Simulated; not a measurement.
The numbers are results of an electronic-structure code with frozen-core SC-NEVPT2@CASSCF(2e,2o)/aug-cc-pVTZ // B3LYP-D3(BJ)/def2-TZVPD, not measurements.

Input:
```yaml
crystal:
  periodic: [false, false, false]
  atoms:
    - { symbol: C, position_ang: [-1.305046, -0.085146, 0.112716] }
    - { symbol: C, position_ang: [-0.085123, -0.167902, 0.137757] }
    - { symbol: B, position_ang: [1.409008, -0.422115, 0.294567] }
    - { symbol: Cl, position_ang: [2.344786, 0.811718, -0.754728] }
    - { symbol: H, position_ang: [-2.363625, -0.136554, 0.192603] }
basis:
  gaussian: { orbitals: aug-cc-pVTZ }
correlation:
  method: sc_nevpt2
  active_space: { window: { electrons: 2, orbitals: 2 } }
total_charge: -1
```

Output:

```
Functional definition: HF
1240 factors; integrals over basis functions are off by at most 9.4e-4 eV
mean field evaluation 1: about -15249.1690 eV, gradient 2.1e1 eV
mean field evaluation 2: about -15249.3077 eV, gradient 2.1e1 eV
mean field evaluation 4: about -15251.1102 eV, gradient 3.2e0 eV
mean field evaluation 8: about -15251.1731 eV, gradient 3.7e-1 eV
mean field evaluation 16: about -15251.1744 eV, gradient 2.8e-6 eV
mean field -15251.17441143 eV, -560.4703220028 hartree, gradient 2.8e-6 eV, S^2 0.000000; 1 other end points of the search recorded, 0 dependent functions left out; unrestricted orbitals would lower it
reference -15251.17441143 eV, -560.4703220028 hartree; 18, 18 occupied and 193, 193 virtual orbitals, 1240 factors
state -15251.80695157 eV, -560.4935674240 hartree
state -15251.80695157 eV, -560.4935674240 hartree; corrected -15267.48069947 eV, -561.0695670354 hartree
state -15251.65157031 eV, -560.4878572682 hartree
state -15251.65157031 eV, -560.4878572682 hartree; corrected -15267.40092158 eV, -561.0666352521 hartree
state -15251.80695157 eV, -560.4935674240 hartree; corrected -15267.48069947 eV, -561.0695670354 hartree
Total energy: -15267.48069947 eV, -561.0695670354 hartree
```
